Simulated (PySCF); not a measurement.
Input of a run (PBE0-D3(BJ)/def2-SVP geometry optimisation, gas phase, def2 core potentials past Kr (PySCF 2.14.0)), started from GFN2-xTB:
```
{"job": {"xc": "PBE0", "basis": "def2-SVP", "d3": "d3bj", "grid": 1, "maxiter": 30, "shake": 0.03, "kind": "geom"}, "charge": 0, "multiplicity": 1}
Pd     0.731610    -0.049880     0.163860
H      2.212420     0.109490     0.489070
P      0.455760     2.177400     0.068470
F      1.542320     3.046350    -0.868060
F      0.799780     3.004510     1.368240
F     -0.816480     2.997480    -0.282190
C     -1.358170    -0.117730    -0.322960
H     -1.804120    -1.086670    -0.334130
H     -1.536180     0.314810    -1.276270
H     -1.982930     0.501890     0.396000
P      0.520060    -2.134030     0.185850
F      1.752340    -3.132770     0.445750
F     -0.040740    -2.839570    -1.168540
F     -0.495080    -2.835100     1.178120
```

Output (energies in Eh, forces in Eh/bohr):
```
step   0  E = -1448.73724485  max force = 0.072025
step   1  E = -1448.75912494  max force = 0.032662
step   2  E = -1448.76265943  max force = 0.011091
step   3  E = -1448.76316255  max force = 0.004378
step   4  E = -1448.76333316  max force = 0.001507
step   5  E = -1448.76339753  max force = 0.002469
step   6  E = -1448.76342476  max force = 0.001519
step   7  E = -1448.76342641  max force = 0.000409
optimisation converged
```

**Question.** Summarise the run.

**Answer.** The energy falls by 16.4 kcal/mol over 8 energy and gradient evaluations, the largest force component goes from 0.0720 to 4.1e-04 Eh/bohr, and the atoms move by 0.186 Å rms after alignment. The bond that changes most is Pd1–P11 (ends: palladium bonded to C, 2 P and H; phosphorus bonded to 3 F and Pd), which lengthens by 0.104 Å. Bonds longer at the end by more than 0.005 Å: 5 of 13; shorter: 7. Among the angles that change most is P3–Pd1–C7, from 84.4° to 95.5°. The energy never rose by more than 1e-6 Eh on the way. The first step brought 84 % of the lowering.

**Question.** What are the final bond lengths?

**Answer.** Pd1–H2 1.618 Å, Pd1–P3 2.196 Å, Pd1–C7 2.124 Å, Pd1–P11 2.199 Å, P3–F4 1.576 Å, P3–F5 1.576 Å, P3–F6 1.581 Å, C7–H8 1.100 Å, C7–H9 1.102 Å, C7–H10 1.101 Å, P11–F12 1.577 Å, P11–F13 1.578 Å, P11–F14 1.578 Å. Numbering counts from 1 in the input's order; the species is `[H][Pd]([CH3])(<-[P](F)(F)F)<-[P](F)(F)F` (trans-PdH(PF3)2Me).

The run used 185 basis functions and 66 SCF cycles in all.

Not checked by PBE0-D3(BJ)/def2-SVP frequencies.

Run time: the PBE0-D3(BJ)/def2-SVP geometry optimisation behind this (14 atoms in its input) took 92 s of wall time on one thread of AMD EPYC 9R45, with a peak memory of 0.95 GiB. The host was shared with other jobs.
